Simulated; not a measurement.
Reactions of C3H9AlO (`CO[CH2][AlH][CH3]`).

Program: an electronic-structure code. Geometries: PBE0-D4/def2-TZVP. ΔE: electronic, gas phase. CBS: MP2 limit from def2 TZ/QZ plus the TZ coupled-cluster correction, frozen cores. This one scheme is used for every species. DFT in def2-TZVPP. Triplets are unrestricted, without spin–orbit coupling. One conformer a species, not always the lowest.

| reaction | CCSD(T)/CBS(def2) (kJ/mol) |
| --- | --- |
| `CO[CH2][AlH][CH3]` + H₂ → `[CH3][AlH][CH3]` + CH₃OH | -124 |
| `CO[CH2][AlH][CH3]` + H₂O → `CO[CH2][AlH][OH]` + CH₄ | -146 |
| `CO[CH2][AlH][CH3]` + `C[SiH2]N` → `[CH3][AlH][NH][SiH2]C` + `COC` | -136 |
| `CO[CH2][AlH][CH3]` + `C#CO` → `C#CO[CH2][AlH][CH3]` + CH₃OH | -39 |
| `CO[CH2][AlH][CH3]` → `C[CH]([AlH2])CO` | ? |
| `CO[CH2][AlH][CH3]` + SiH₄ → `CO[CH2][AlH][SiH3]` + CH₄ | -11 |
| `CO[CH2][AlH][CH3]` + H₂ → `CO[CH2][AlH2]` + CH₄ | ? |
| `CO[CH2][AlH][CH3]` + `O[SiH2][SiH3]` → `[CH3][AlH][O][SiH2][SiH3]` + `COC` | -194 |
| `CO[CH2][AlH][CH3]` + BH₃ → `[BH2][AlH][CH2]OC` + CH₄ | ? |
| `CO[CH2][AlH][CH3]` → `CO[CH2][AlH2]` + `[CH2]` (triplet) | 476 |

Problem. Fill in the missing values. (An estimate is asked.)

Solution. The calculation gave: `CO[CH2][AlH][CH3]` → `C[CH]([AlH2])CO`: -11.4 kJ/mol; `CO[CH2][AlH][CH3]` + H₂ → `CO[CH2][AlH2]` + CH₄: -27.5 kJ/mol; `CO[CH2][AlH][CH3]` + BH₃ → `[BH2][AlH][CH2]OC` + CH₄: +22.5 kJ/mol.

Largest T1 diagnostic: 0.014, for `[BH2][AlH][CH2]OC`.

Wall-clock times of runs on species here (2 to 15 atoms): PBE0-D4/def2-TZVPP single point (21 runs), 0.05 to 6 s each on 2 to 4 threads; CCSD(T)/def2-TZVPP single point (21 runs), 0.1 s to 18 min each on 2 to 4 threads, plus one NVIDIA H100 GPU for one of the runs. They ran on various AMD EPYC, Arm Neoverse and Intel Xeon processors (where recorded). Some hosts and some GPUs were shared with other jobs. The program was a development build.
